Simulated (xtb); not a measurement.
xtb input (GFN1-xTB):

```bash
xtb mol.xyz --gfn 1 --sp --chrg 1 --uhf 0
```
mol.xyz:
```
6

C     -0.59228948    -0.52606573    -0.26945992
C      0.65778676    -0.50181518    -0.12513488
O     -0.06076252     0.77407937     0.39623013
H     -1.61871875    -0.79151559    -0.45819802
H      1.70961185    -0.72694846    -0.07393229
H      0.00222339     1.49311459    -0.27014195
```

Output:

```
           -------------------------------------------------
          |                Calculation Setup                |
           -------------------------------------------------

           -------------------------------------------------
          |                 G F N 1 - x T B                 |
           -------------------------------------------------

        Reference                      10.1021/acs.jctc.7b00118
      * Hamiltonian:
        H0-scaling (s, p, d)           1.850000    2.250000    2.000000
        zeta-weighting                 0.000000
      * Dispersion:
        s8                             2.400000
        a1                             0.630000
        a2                             5.000000
        s9                             0.000000
      * Repulsion:
        kExp                           1.500000
        rExp                           1.000000
      * Coulomb:
        alpha                          2.000000
        third order                    atomic
        anisotropic                    false
      * Halogen bond correction:
        rad-scale                      1.300000
        damping                        0.440000

          ...................................................
          :                      SETUP                      :
          :.................................................:
          :  # basis functions                  18          :
          :  # atomic orbitals                  18          :
          :  # shells                           12          :
          :  # electrons                        16          :
          :  # halogen bonds                     0          :
          :  max. iterations                   250          :
          :  Hamiltonian                  GFN1-xTB          :
          :  restarted?                      false          :
          :  GBSA solvation                  false          :
          :  PC potential                    false          :
          :  electronic temp.          300.0000000     K    :
          :  accuracy                    1.0000000          :
          :  -> integral cutoff          0.2500000E+02      :
          :  -> integral neglect         0.1000000E-07      :
          :  -> SCF convergence          0.1000000E-05 Eh   :
          :  -> wf. convergence          0.2000000E-04 e    :
          :  Broyden damping             0.4000000          :
          :  net charge                          1          :
          :  unpaired electrons                  0          :
          ...................................................

 iter      E             dE          RMSdq      gap      omega  full diag
   1     -9.9992680 -0.999927E+01  0.698E+00    5.70       0.0  T
   2    -10.0247478 -0.254798E-01  0.411E+00    5.49       1.0  T
   3    -10.0249409 -0.193076E-03  0.886E-01    5.53       1.0  T
   4    -10.0250253 -0.843881E-04  0.658E-02    5.52       1.0  T
   5    -10.0250339 -0.862258E-05  0.925E-03    5.52       4.4  T
   6    -10.0250341 -0.214481E-06  0.297E-03    5.52      13.7  T
   7    -10.0250342 -0.543662E-07  0.176E-04    5.52     231.5  T
   8    -10.0250342 -0.182924E-09  0.192E-05    5.52    2125.5  T

   *** convergence criteria satisfied after 8 iterations ***

         #    Occupation            Energy/Eh            Energy/eV
      -------------------------------------------------------------
         1        2.0000           -1.1045247             -30.0556
         2        2.0000           -0.9859032             -26.8278
         3        2.0000           -0.9189144             -25.0049
         4        2.0000           -0.9142281             -24.8774
         5        2.0000           -0.8707470             -23.6942
         6        2.0000           -0.8409875             -22.8844
         7        2.0000           -0.8218442             -22.3635
         8        2.0000           -0.7448230             -20.2677 (HOMO)
         9                         -0.5419931             -14.7484 (LUMO)
        10                         -0.4448989             -12.1063
        11                         -0.4429102             -12.0522
        12                         -0.3632473              -9.8845
        13                         -0.3625653              -9.8659
       ...                                ...                  ...
        18                          0.8301626              22.5899
      -------------------------------------------------------------
                  HL-Gap            0.2028299 Eh            5.5193 eV
             Fermi-level           -0.6434080 Eh          -17.5080 eV

 SCC (total)                   0 d,  0 h,  0 min,  0.004 sec
 SCC setup                      ...        0 min,  0.000 sec (  3.039%)
 Dispersion                     ...        0 min,  0.000 sec (  1.517%)
 classical contributions        ...        0 min,  0.000 sec (  0.626%)
 integral evaluation            ...        0 min,  0.001 sec ( 16.754%)
 iterations                     ...        0 min,  0.001 sec ( 36.455%)
 molecular gradient             ...        0 min,  0.001 sec ( 34.709%)
 printout                       ...        0 min,  0.000 sec (  6.484%)

         :::::::::::::::::::::::::::::::::::::::::::::::::::::
         ::                     SUMMARY                     ::
         :::::::::::::::::::::::::::::::::::::::::::::::::::::
         :: total energy              -9.894480035159 Eh    ::
         :: gradient norm              0.071994237093 Eh/a0 ::
         :: HOMO-LUMO gap              5.519282579167 eV    ::
         ::.................................................::
         :: SCC energy               -10.025034179784 Eh    ::
         :: -> electrostatic           0.163499925335 Eh    ::
         :: repulsion energy           0.131584225689 Eh    ::
         :: dispersion energy         -0.001030081064 Eh    ::
         :: halogen bond corr.         0.000000000000 Eh    ::
         :: add. restraining           0.000000000000 Eh    ::
         :: total charge               1.000000000000 e     ::
         :::::::::::::::::::::::::::::::::::::::::::::::::::::

           -------------------------------------------------
          |                Property Printout                |
           -------------------------------------------------

    * Orbital Energies and Occupations

         #    Occupation            Energy/Eh            Energy/eV
      -------------------------------------------------------------
         1        2.0000           -1.1045247             -30.0556
         2        2.0000           -0.9859032             -26.8278
         3        2.0000           -0.9189144             -25.0049
         4        2.0000           -0.9142281             -24.8774
         5        2.0000           -0.8707470             -23.6942
         6        2.0000           -0.8409875             -22.8844
         7        2.0000           -0.8218442             -22.3635
         8        2.0000           -0.7448230             -20.2677 (HOMO)
         9                         -0.5419931             -14.7484 (LUMO)
        10                         -0.4448989             -12.1063
        11                         -0.4429102             -12.0522
        12                         -0.3632473              -9.8845
        13                         -0.3625653              -9.8659
        14                         -0.3347224              -9.1083
        15                         -0.1726157              -4.6971
        16                          0.0544850               1.4826
        17                          0.0644518               1.7538
        18                          0.8301626              22.5899
      -------------------------------------------------------------
Note: The following floating-point exceptions are signalling: IEEE_DENORMAL
normal termination of xtb
                  HL-Gap            0.2028299 Eh            5.5193 eV
             Fermi-level           -0.6434080 Eh          -17.5080 eV

  Mulliken/CM5 charges         n(s)   n(p)   n(d)
     1C     0.25560  0.21567   1.102  2.642  0.000
     2C     0.25560  0.21567   1.102  2.642  0.000
     3O    -0.32986 -0.52939   1.731  4.599  0.000
     4H     0.18812  0.24489   0.812  0.000  0.000
     5H     0.18812  0.24489   0.812  0.000  0.000
     6H     0.44241  0.60828   0.558  0.000  0.000

Wiberg/Mayer (AO) data.
largest (>0.10) Wiberg bond orders for each atom

 ---------------------------------------------------------------------------
     #   Z sym  total        # sym  WBO       # sym  WBO       # sym  WBO
 ---------------------------------------------------------------------------
     1   6 C    3.742 --     2 C    2.046     4 H    0.942     3 O    0.742
     2   6 C    3.742 --     1 C    2.046     5 H    0.942     3 O    0.742
     3   8 O    2.297 --     6 H    0.798     1 C    0.742     2 C    0.742
     4   1 H    0.962 --     1 C    0.942
     5   1 H    0.962 --     2 C    0.942
     6   1 H    0.813 --     3 O    0.798
 ---------------------------------------------------------------------------

Topologies differ in total number of bonds
Writing topology from bond orders to xtbtopo.mol

 dipole moment from electron density (au)
     X       Y       Z
   0.1047   0.1158  -0.9261  total (Debye):    2.387

           -------------------------------------------------
          | TOTAL ENERGY               -9.894480035159 Eh   |
          | GRADIENT NORM               0.071994237093 Eh/α |
          | HOMO-LUMO GAP               5.519282579167 eV   |
           -------------------------------------------------

------------------------------------------------------------------------
------------------------------------------------------------------------
 total:
 SCF:
```

It need not be the lowest isomer of its formula.
